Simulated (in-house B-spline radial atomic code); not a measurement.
Inner levels of protactinium as electrons are removed. A shift is the extra binding of the orbital against the neutral atom ([Rn] 5f2 6d1 7s2). The density at the nucleus is averaged over the nuclear charge. Computed with a B-spline radial code for spherical atoms: Dirac-Hartree-Fock, average of the configuration, finite nuclei.

```csv
ion,configuration,shift of 1s1/2 (eV),shift of 5d3/2 (eV),shift of 4d5/2 (eV),radius of 1s1/2 (bohr),radius of 5d3/2 (bohr),radius of 4d5/2 (bohr),Σ<r²> (bohr²),change of density at nucleus (bohr⁻³)
Pa14+,[Xe] 4f14 5d9,235.42,215.25,228.74,0.013879,0.84447,0.36707,17.445,-2026.39
Pa15+,[Xe] 4f14 5d8,267.52,241.17,258.82,0.013879,0.83497,0.36685,16.384,-1814.96
Pa16+,[Xe] 4f14 5d7,300.46,267.56,289.54,0.013879,0.8258,0.3666,15.372,-1592.16
Pa17+,[Xe] 4f14 5d6,334.23,294.41,320.9,0.013879,0.81695,0.36633,14.403,-1358.12
Pa18+,[Xe] 4f14 5d5,368.84,321.71,352.89,0.013879,0.80839,0.36604,13.475,-1113.13
Pa19+,[Xe] 4f14 5d4,404.26,349.44,385.48,0.013879,0.80009,0.36573,12.585,-857.06
Pa20+,[Xe] 4f14 5d3,440.5,377.62,418.68,0.013879,0.79205,0.36539,11.729,-589.99
```

Time and hardware: 8 timed runs behind this took 0.9 to 2.4 s of wall time each (median 1.3 s), on one thread (processor not recorded).
